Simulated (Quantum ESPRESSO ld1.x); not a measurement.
The numbers below are computed, except where a source is named.
Species: Md30+. Configuration: [Xe] 4f14 5d3. Code: ld1.x of Quantum ESPRESSO 7.5. Model: Dirac Kohn-Sham, relativistic LDA (MacDonald-Vosko exchange, VWN5 correlation), spin-unpolarised, spherical densities, point nucleus; open shells fill j = l - 1/2 first.

Unscreened Slater integrals over Kohn-Sham orbitals (hartree). Large and small components are both included. Empty in this configuration: 5d5/2.

integral,value
"F0(5d3/2,5d3/2)",1.4362
"F2(5d3/2,5d3/2)",0.75863
"F0(5d3/2,5p3/2)",1.4611
"F2(5d3/2,5p3/2)",0.77583
"G1(5d3/2,5p3/2)",0.98410
"G3(5d3/2,5p3/2)",0.63053
"F0(5d3/2,5p1/2)",1.5292
"G1(5d3/2,5p1/2)",0.94943
"F0(5d3/2,5s1/2)",1.5400
"G2(5d3/2,5s1/2)",0.73007
"F0(5d3/2,5d5/2)",1.4178
"F2(5d3/2,5d5/2)",0.74853
"G2(5d3/2,5d5/2)",0.74479
"G4(5d3/2,5d5/2)",0.51654
"F0(5p3/2,5p3/2)",1.4885
"F2(5p3/2,5p3/2)",0.79879
"F0(5p3/2,5p1/2)",1.5615
"G2(5p3/2,5p1/2)",0.76758
"F0(5p3/2,5s1/2)",1.5732
"G1(5p3/2,5s1/2)",0.98379
"F0(5p3/2,5d5/2)",1.4416
"F2(5p3/2,5d5/2)",0.76345
"G1(5p3/2,5d5/2)",0.96748
"G3(5p3/2,5d5/2)",0.61847
"F0(5p1/2,5p1/2)",1.6545
"F0(5p1/2,5s1/2)",1.6691
"G1(5p1/2,5s1/2)",1.1488
"F0(5p1/2,5d5/2)",1.5053
"G3(5p1/2,5d5/2)",0.57059
"F0(5s1/2,5s1/2)",1.6844
"F0(5s1/2,5d5/2)",1.5155
"G2(5s1/2,5d5/2)",0.68457
"F0(5d5/2,5d5/2)",1.4005
"F2(5d5/2,5d5/2)",0.74062
"F4(5d5/2,5d5/2)",0.51348

Time and hardware: the run behind this took 0.85 s of wall time on one thread of Intel Xeon at 2.6 GHz. The host was shared with other jobs, which can slow a run.
